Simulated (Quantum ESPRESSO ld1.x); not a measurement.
Md86+, configuration [Ne] 3s2 3p3 (the NIST ground configuration).

Method: Dirac Kohn-Sham, relativistic LDA (MacDonald-Vosko exchange, VWN5 correlation), spin-unpolarised, spherical densities, point nucleus; open shells fill j = l - 1/2 first; computed with ld1.x of Quantum ESPRESSO 7.5.

Energy parts (hartree):
total: -25341.07
kinetic: 35539.53
electron-nucleus: -62586.59
Hartree: 1861.61
exchange-correlation: -155.62

Orbitals (lengths in bohr, moments of r in powers of bohr):
orbital  occ.  eigenvalue (hartree)       <r^4>  <1/r>
1s1/2       2            -5647.6282   1.182e-07  147.2
2s1/2       2            -1339.5542  0.00001459  38.39
2p1/2       2            -1308.7386   8.068e-06  38.05
2p3/2       4            -1081.4732  0.00001768  25.61
3s1/2       2             -535.8865   0.0004144  14.78
3p1/2       2             -524.8723   0.0003338  14.62
3p3/2       1             -462.4517   0.0005569  11.16

The highest occupied level is 3p3/2 at -12584.0 eV. For comparison, the ionisation energy in NIST's Atomic Spectra Database is 12680 eV (theoretical). In exact Kohn-Sham theory the highest level is minus the ionisation energy, but local and semilocal functionals leave it too shallow, through self-interaction and a potential that decays too fast; potentials with the right tail come closer. The density falls to 0.001 e/bohr^3 at r = 0.40 bohr. Summed over all electrons, <r^2> = 0.1035 bohr^2, which gives a Langevin (diamagnetic) susceptibility term of -0.082 x 10^-6 cm^3/mol.

Run on one thread of a shared host, so times are rough (Intel(R) Xeon(R) Processor @ 2.60GHz): 0.56 s of CPU time, 0.59 s wall, 17 iterations on 2153 mesh points.

Beside tabulated values, note that spin-unpolarised runs miss the spin-polarisation part of the exchange energy of open shells.
